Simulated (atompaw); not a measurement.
Pseudopotential generation for Np: PAW (atompaw), LDA (PW92), scalar-relativistic.

atompaw 4.2.0.5 was run on this input:

```
Np 93
LDA-PW scalarrelativistic loggrid 2001 logderivrange -2 5 176
7 7 6 5 0 0
7 1 0
6 2 1
5 3 4
0 0 0
c
c
c
c
c
c
v
c
c
c
c
c
v
c
c
c
v
c
v
3
3.00 2.75 2.35 2.80
y
-0.05
n
y
1.75
n
y
0.2
n
y
0.55
n
custom polynom gramschmidtortho sinc
4 0 troulliermartins
2.85
2.85
3.00
3.00
3.00
3.00
3.00
1.85
PWSCFOUT
UPFDX 0.0125d0 UPFXMIN -7.d0 UPFZMESH 93.d0
END
```

Command:

```bash
atompaw < Np.input > Np.log
```

Output (summary file):

```
Completed calculations for Np (AE)

 Exchange-correlation type: LDA, Perdew-Wang correlation

 Radial integration grid is logarithmic
 r0 =   7.4649135E-05 h =   6.9423696E-03   n =      2001 rmax =   8.0000000E+01

 Scalar relativistic calculation

 AEatom converged in  39 iterations
   nz     =  93.00
   delta  =       1.535739358905E-15

 All Electron Orbital energies:
  n  l      occupancy      energy
  1  0      2.0000000E+00 -8.7567768E+03
  2  0      2.0000000E+00 -1.6442303E+03
  3  0      2.0000000E+00 -4.1666299E+02
  4  0      2.0000000E+00 -1.0687693E+02
  5  0      2.0000000E+00 -2.3968305E+01
  6  0      2.0000000E+00 -3.6886797E+00
  7  0      2.0000000E+00 -3.2878969E-01
  2  1      6.0000000E+00 -1.3602883E+03
  3  1      6.0000000E+00 -3.3811471E+02
  4  1      6.0000000E+00 -8.1242276E+01
  5  1      6.0000000E+00 -1.5971962E+01
  6  1      6.0000000E+00 -1.7734600E+00
  7  1      0.0000000E+00 -8.8942474E-02
  3  2      1.0000000E+01 -2.7128208E+02
  4  2      1.0000000E+01 -5.5913099E+01
  5  2      1.0000000E+01 -7.6933572E+00
  6  2      1.0000000E+00 -1.7753336E-01
  4  3      1.4000000E+01 -2.9188184E+01
  5  3      4.0000000E+00 -3.2434953E-01

 Total energy
   Total                    :   -57506.10807186488819

 ---
 Completed calculations for Np (SC)

 Exchange-correlation type: LDA, Perdew-Wang correlation

 Radial integration grid is logarithmic
 r0 =   7.4649135E-05 h =   6.9423696E-03   n =      2001 rmax =   8.0000000E+01

 Scalar relativistic calculation

 SCatom converged in   2 iterations
   nz     =  93.00
   delta  =       3.836168213745E-17

 Valence Electron Orbital energies:
  n  l      occupancy      energy
   7  0      2.0000000E+00 -3.2878969E-01
   7  1      0.0000000E+00 -8.8942472E-02
   6  2      1.0000000E+00 -1.7753336E-01
   5  3      4.0000000E+00 -3.2434953E-01

 Total energy
   Total                    :   -57506.10807186565216
   Valence                  :     -944.89508518087030

 PAW parameters:
       lmax =            3
         rc =    3.0198416647926356
        irc =         1529
   rc_shape =    2.7592289139914321
    rc_vloc =    2.3520142229484464
    rc_core =    2.8172998552548254
   Vloc: Norm-conserving Troullier-Martins with l= 4;e=   0.0000E+00
   Projector type: polynomial pseudization + Gram-Schmidt ortho.
   Sinc^2 compensation charge shape zeroed at   2.7592E+00

 Number of basis functions     8
 No.   n  nodes  l      Energy         Cp coeff         Occ
  1    7    6    0   -0.3287897E+00  0.1000000E+01  0.2000000E+01
  2  999    7    0   -0.5000000E-01  0.3941940E-02  0.0000000E+00
  3    7    5    1   -0.8894247E-01  0.1000000E+01  0.0000000E+00
  4  999    6    1    0.1750000E+01  0.5854227E+00  0.0000000E+00
  5    6    3    2   -0.1775334E+00  0.1000000E+01  0.1000000E+01
  6  999    4    2    0.2000000E+00  0.6159719E-02  0.0000000E+00
  7    5    1    3   -0.3243495E+00  0.1000000E+01  0.4000000E+01
  8  999    2    3    0.5500000E+00  0.1429317E+01  0.0000000E+00

 Eigenvalues of overlap operator (in the basis of projectors):
    1        1.56139504E-01
    2        1.43712761E+00
    3        1.70467989E+00
    4        1.61400239E+01
    5        2.93008341E+01
    6        3.73191618E+01
    7        3.80494214E+01
    8        4.20688457E+02

 Orbital leakage outside PAW augmentation regions
   orb  is_core?  %out_of_sphere
   1 0    T           0.00
   2 0    T           0.00
   3 0    T           0.00
   4 0    T           0.00
   5 0    T           0.00
   6 0    T           0.40
   7 0    F          75.44
   2 1    T           0.00
   3 1    T           0.00
   4 1    T           0.00
   5 1    T           0.00
   6 1    T           3.72
   7 1    F          94.95
   3 2    T           0.00
   4 2    T           0.00
   5 2    T           0.00
   6 2    F          47.64
   4 3    T           0.00
   5 3    F           3.40

 Summary of PAW energies
   Total valence energy     :   -944.89508628873034
   Smooth energy            :      5.71248240617936
   One center               :   -950.60756869490967
   Smooth kinetic           :      4.56208660632757
   Vloc energy              :     -1.21702634325310
   Smooth exch-corr         :     -4.41748275455667
   One-center xc            :   -929.62910009735424
```

Note: ghost states, extra bound levels that the all-electron valence spectrum of the same l lacks: s at -53.2 eV, p at -24.9 eV. A true bound ghost makes a file unfit for plane-wave use.

The run took about 26 s on one core of a shared server CPU.
